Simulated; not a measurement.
Results of a calculation; reference values are marked as such.
Excited configurations of At II: one electron is placed in a higher orbital outside [Hg] 6p3. The ground configuration is [Hg] 6p4. Level of theory: scalar-relativistic Kohn-Sham, PBEsol, spin-polarised, spherical densities, point nucleus; open shells are filled with parallel spins first (spin-orbit coupling, left out, can overturn this in heavy ions) (a radial shooting solver on a logarithmic mesh with Libxc functionals). Excitation = E - E(ground); binding = E(ion) - E, where the ion is the core of charge +2; n* = 2/sqrt(2 binding) in atomic units, and the quantum defect is n - n*.

| outer orbital | excitation (eV) | binding (eV) | quantum defect | eigenvalue (eV) | <r> (bohr) |
|---|---|---|---|---|---|
| 5f | 13.569 | 4.054 | 1.336 | -2.558 | 6.621 |
| 6d | 9.670 | 7.952 | 3.384 | -5.404 | 4.048 |
| 6f | 14.667 | 2.955 | 1.709 | -2.142 | 11.28 |
| 7s | 8.291 | 9.332 | 4.585 | -7.296 | 4.648 |
| 7p | 10.962 | 6.660 | 4.141 | -5.198 | 6.045 |
| 7d | 13.449 | 4.173 | 3.389 | -3.222 | 8.962 |
| 7f | 15.557 | 2.065 | 1.866 | -1.605 | 17.85 |

The Delta-SCF ionisation energy is 17.622 eV (NIST Atomic Spectra Database: 17.88 eV, semi-empirical). Self-interaction in the functional shifts the binding energies and quantum defects, so they are the method's values and not measured ones. Open shells are spherical and high-spin; term and fine-structure splittings are not resolved. Spin-orbit splitting is averaged out at the scalar-relativistic level.

Run times: 9 timed runs behind this took 0.32 to 0.51 s of wall time each (median 0.34 s), on one thread (processor not recorded).
